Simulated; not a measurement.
# Setting up C2H8BN (SMILES BN(C)C)

The species is C2H8BN (12 atoms), meant as a singlet with charge 0. As SMILES, `BN(C)C`. The coordinates come from a PBE0-D4/def2-TZVP relaxation.

```xyz
12

B    -0.1144    1.5706    0.0197
N    -0.0085    0.1900    0.0049
C    -0.5780   -0.6633    1.0229
C     0.6827   -0.5446   -1.0301
H     0.3890    2.2001   -0.8661
H    -0.7064    2.0970    0.9180
H    -1.3010   -1.3624    0.5868
H    -1.0835   -0.0576    1.7728
H     0.2010   -1.2575    1.5148
H     0.0024   -1.2393   -1.5365
H     1.0896    0.1470   -1.7655
H     1.5040   -1.1352   -0.6077
```

Settings wanted:

```json
{
 "basis set": "6-31G*",
 "task": "energy",
 "method": "DFT",
 "functional": "B3LYP",
 "reference": "RKS",
 "accuracy": "high",
 "start density": "atoms",
 "d and f functions": "spherical"
}
```

Task: Write the input and the command.

Result: This one ran through:

run.yaml:
```yaml
crystal:
  periodic: [false, false, false]
  atoms:
    - {symbol: B, position_ang: [-0.114400, 1.570600, 0.019700]}
    - {symbol: N, position_ang: [-0.008500, 0.190000, 0.004900]}
    - {symbol: C, position_ang: [-0.578000, -0.663300, 1.022900]}
    - {symbol: C, position_ang: [0.682700, -0.544600, -1.030100]}
    - {symbol: H, position_ang: [0.389000, 2.200100, -0.866100]}
    - {symbol: H, position_ang: [-0.706400, 2.097000, 0.918000]}
    - {symbol: H, position_ang: [-1.301000, -1.362400, 0.586800]}
    - {symbol: H, position_ang: [-1.083500, -0.057600, 1.772800]}
    - {symbol: H, position_ang: [0.201000, -1.257500, 1.514800]}
    - {symbol: H, position_ang: [0.002400, -1.239300, -1.536500]}
    - {symbol: H, position_ang: [1.089600, 0.147000, -1.765500]}
    - {symbol: H, position_ang: [1.504000, -1.135200, -0.607700]}
basis:
  gaussian:
    orbitals: 6-31G_st_-spherical.json
total_charge: 0
hamiltonian:
  xc: {name: B3LYP}
accuracy: high
output:
  orbitals: {seedname: orbitals}
```

```bash
$ dft run run.yaml --threads 1 --pin off --max-ram 3480MiB --events-out events.jsonl --progress --plain --runs-dir runs
```

(Basis files named in the input come from the Basis Set Exchange and aren't shown.)

Calculated total energy: -160.65505 Eh.

A run of the calculation behind this (12 atoms in its input) took 5.1 s (wall time) on one thread of Intel Xeon Platinum 8375C (Ice Lake). The host was shared, so the time is rough. The program was a development build.
